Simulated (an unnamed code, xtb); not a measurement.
# C4H5NSi: which of two isomers lies lower

Structure a is `N#CCC#C[SiH3]`, a singlet and structure b is `N#CC#CC[SiH3]`, a singlet. Both are isolated molecules in the gas phase, relaxed with r2SCAN-D4/def2-SVP.

**Question.** Estimate which is lower in electronic energy at CCSD(T)/def2-SVP + ΔMP2/def2-TZVPP, and by roughly how much.

**Answer.** The CCSD(T)/def2-SVP + ΔMP2/def2-TZVPP calculation puts structure a lower, by 13.5 kJ/mol.

How the difference moves with the method:

```json
{"level": "GFN2-xTB", "geometry": "GFN2-xTB", "E(b) − E(a) (kJ/mol)": "−3.3", "departure from the last row (kJ/mol)": "−16.8", "job, with rough time for the two": "optimisation"}
{"level": "HF/STO-3G", "geometry": "GFN2-xTB", "E(b) − E(a) (kJ/mol)": "+8.7", "departure from the last row (kJ/mol)": "−4.7", "job, with rough time for the two": "single point, 1.1 s"}
{"level": "r2SCAN-D4/def2-SVP//GFN2-xTB", "geometry": "GFN2-xTB", "E(b) − E(a) (kJ/mol)": "−15.7", "departure from the last row (kJ/mol)": "−29.2", "job, with rough time for the two": "single point, 8.1 s"}
{"level": "r2SCAN-D4/def2-SVP", "geometry": "r2SCAN-D4/def2-SVP", "E(b) − E(a) (kJ/mol)": "−14.2", "departure from the last row (kJ/mol)": "−27.7", "job, with rough time for the two": "optimisation, 86 s"}
{"level": "HF/def2-SVP", "geometry": "r2SCAN-D4/def2-SVP", "E(b) − E(a) (kJ/mol)": "+26.9", "departure from the last row (kJ/mol)": "+13.5", "job, with rough time for the two": "part of the CCSD(T) run"}
{"level": "MP2/def2-SVP", "geometry": "r2SCAN-D4/def2-SVP", "E(b) − E(a) (kJ/mol)": "+1.9", "departure from the last row (kJ/mol)": "−11.6", "job, with rough time for the two": "part of the CCSD(T) run"}
{"level": "CCSD(T)/def2-SVP", "geometry": "r2SCAN-D4/def2-SVP", "E(b) − E(a) (kJ/mol)": "+9.8", "departure from the last row (kJ/mol)": "−3.6", "job, with rough time for the two": "single point"}
{"level": "CCSD(T)/def2-SVP + ΔMP2/def2-TZVPP", "geometry": "r2SCAN-D4/def2-SVP", "E(b) − E(a) (kJ/mol)": "+13.5", "departure from the last row (kJ/mol)": "", "job, with rough time for the two": "single point, 1.7 min"}
```

As drawn, both hold the same kinds of bond in the same numbers.

GFN2-xTB, r2SCAN-D4/def2-SVP//GFN2-xTB, r2SCAN-D4/def2-SVP put the two in the other order. MP2/def2-SVP finds them nearly level. The largest departure from CCSD(T)/def2-SVP + ΔMP2/def2-TZVPP is that of r2SCAN-D4/def2-SVP//GFN2-xTB, 29.2 kJ/mol. A small imaginary or near-zero mode remains, so no thermal terms are given. The last row adds to CCSD(T) the change of the MP2 difference between the two basis sets, here +3.6 kJ/mol.

The correlated steps freeze 10 core orbitals. Codes used: unnamed code, xtb 6.7.1; the last row on 2 threads of AMD EPYC (Zen 3) on a shared host.
